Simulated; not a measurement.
Results of a calculation; reference values are marked as such.
Species: Pa2+. Configuration: [Rn] 5f2 6d1 (the NIST ground configuration).

Code: a radial shooting solver on a logarithmic mesh with Libxc functionals. Model: scalar-relativistic Kohn-Sham, SCAN, spin-unpolarised, spherical densities, finite nucleus; meta-GGA in the generalised Kohn-Sham scheme; Fermi nuclear charge, rms radius 5.6995 fm.

Energy parts (hartree):
part                       energy
total                 -27194.0164
kinetic                31802.2515
electron-nucleus      -68635.6700
Hartree                10103.1931
exchange-correlation    -463.7911

Orbitals (lengths in bohr, moments of r in powers of bohr):
orbital	occ.	eigenvalue (hartree)	<r^4>
1s	2	-4153.600	2.079e-07
2s	2	-775.1045	0.00002858
2p	6	-646.6287	0.00002575
3s	2	-195.8808	0.001007
3p	6	-159.9539	0.001194
3d	10	-128.0849	0.0009240
4s	2	-50.18894	0.02048
4p	6	-38.40066	0.02828
4d	10	-26.27438	0.03590
4f	14	-13.40227	0.04263
5s	2	-11.43375	0.3815
5p	6	-7.82766	0.6269
5d	10	-3.94302	1.330
5f	2	-0.54124	19.06
6s	2	-2.17712	9.416
6p	6	-1.31164	21.68
6d	1	-0.50470	126.3

The highest occupied level is 6d at -13.733 eV. The density falls to 0.001 e/bohr^3 at r = 4.09 bohr. The electron density at the nucleus is 6.295e+06 e/bohr^3 (large components only).

The run behind this took 0.22 s of wall time on one thread (processor not recorded).
